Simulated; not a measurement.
Level of theory: frozen-core CCSD(T)/cc-pVTZ // PBE0-D4/def2-TZVP. The geometry is that of the parent before the electron was removed.

Input:
```yaml
crystal:
  periodic: [false, false, false]
  atoms:
    - { symbol: C, position_ang: [-0.697943, 0.024035, 0.398952] }
    - { symbol: Si, position_ang: [0.492757, -0.042082, -0.721894] }
    - { symbol: H, position_ang: [-1.727864, 0.045009, 0.718096] }
    - { symbol: H, position_ang: [1.933049, -0.026962, -0.370096] }
basis:
  gaussian: { orbitals: cc-pVTZ }
correlation:
  method: ccsd_t
total_charge: 1
magnetization:
  spin_polarized: true
  initial_magnetization: 1
```

Output:

```
WARN dft: RAYON_NUM_THREADS=2 ignored (pool sized by the plan → 2); use --threads N
Functional definition: HF
533 factors; integrals over basis functions are off by at most 1.1e-3 eV
mean field evaluation 1: about -8907.9181 eV, gradient 2.7e1 eV
mean field evaluation 2: about -8907.9255 eV, gradient 2.7e1 eV
mean field evaluation 4: about -8912.5677 eV, gradient 2.3e0 eV
mean field evaluation 8: about -8912.7144 eV, gradient 9.3e-1 eV
mean field evaluation 16: about -8913.5778 eV, gradient 3.3e-6 eV
mean field evaluation 32: about -8912.3929 eV, gradient 6.6e0 eV
mean field evaluation 64: about -8912.6958 eV, gradient 1.6e-4 eV
mean field evaluation 96: about -8912.4960 eV, gradient 5.5e0 eV
mean field evaluation 128: about -8912.1714 eV, gradient 1.1e0 eV
mean field evaluation 160: about -8912.1620 eV, gradient 2.7e-5 eV
mean field evaluation 192: about -8905.7202 eV, gradient 2.3e0 eV
mean field evaluation 224: about -8912.1600 eV, gradient 2.7e-1 eV
mean field evaluation 256: about -8911.5716 eV, gradient 2.4e0 eV
mean field evaluation 288: about -8911.6413 eV, gradient 2.4e0 eV
mean field evaluation 320: about -8912.0244 eV, gradient 4.4e-1 eV
mean field evaluation 352: about -8905.3909 eV, gradient 1.0e1 eV
mean field evaluation 384: about -8907.6249 eV, gradient 8.6e0 eV
mean field evaluation 416: about -8910.5519 eV, gradient 2.4e-4 eV
mean field evaluation 448: about -8910.3439 eV, gradient 4.9e0 eV
mean field evaluation 480: about -8913.1330 eV, gradient 1.1e0 eV
mean field evaluation 512: about -8911.4404 eV, gradient 3.7e0 eV
mean field evaluation 544: about -8911.1899 eV, gradient 4.2e0 eV
mean field evaluation 576: about -8907.1920 eV, gradient 2.3e-1 eV
mean field evaluation 608: about -8905.7079 eV, gradient 1.3e-1 eV
mean field evaluation 640: about -8912.1602 eV, gradient 2.4e-1 eV
mean field evaluation 672: about -8911.6113 eV, gradient 2.4e0 eV
mean field evaluation 704: about -8907.3178 eV, gradient 1.5e0 eV
mean field evaluation 736: about -8912.6958 eV, gradient 5.4e-3 eV
mean field evaluation 768: about -8913.1902 eV, gradient 2.1e-6 eV
mean field -8913.57784399 eV, -327.5679439267 hartree, gradient 1.7e-6 eV, S^2 1.506082; 17 other end points of the search recorded, 0 dependent functions left out
determinant -8913.57784399 eV, -327.5679439267 hartree, with singles and doubles -8919.64070536 eV, -327.7907499724 hartree
determinant -8913.19024303 eV, -327.5536998539 hartree, with singles and doubles -8919.55722483 eV, -327.7876821194 hartree
determinant -8912.22084048 eV, -327.5180749673 hartree, with singles and doubles -8918.97053748 eV, -327.7661217571 hartree
determinant -8912.16198826 eV, -327.5159121883 hartree, with singles and doubles -8917.85173149 eV, -327.7250063952 hartree
determinant -8910.55187275 eV, -327.4567415346 hartree, with singles and doubles -8916.87584317 eV, -327.6891431611 hartree
determinant -8913.57784399 eV, -327.5679439267 hartree, with singles and doubles -8919.62313688 eV, -327.7901043425 hartree
determinant -8913.19024303 eV, -327.5536998539 hartree, with singles and doubles -8919.54609425 eV, -327.7872730780 hartree
determinant -8912.69576276 eV, -327.5355280393 hartree, with singles and doubles -8919.76336534 eV, -327.7952576436 hartree
6 core orbitals not correlated
reference -8913.57784399 eV, -327.5679439267 hartree; 5, 4 occupied and 81, 82 virtual orbitals, 533 factors
second order -4.85921602 eV of doubles, -0.00000000 eV of singles
cycle   1  -6.04529154 eV  change    1.3e-6 eV  update   3.7e-6
perturbative correction -0.31725689 eV, -0.0116589758 hartree
Total energy: -8919.94039243 eV, -327.8017632689 hartree
```

The unrestricted Hartree–Fock reference of this HCSiH cation is badly spin-contaminated (S² = 1.51, far above the value for a pure doublet), and the T1 diagnostic is large, 0.082, so single-reference CCSD(T) is unreliable here. The total is built on the lowest Hartree–Fock determinant found, but another determinant gives a lower energy with singles and doubles (-327.79526 against -327.79010 hartree). It should therefore not be taken as a settled ground-state energy of the cation.

Cost: roughly 50 core-seconds.
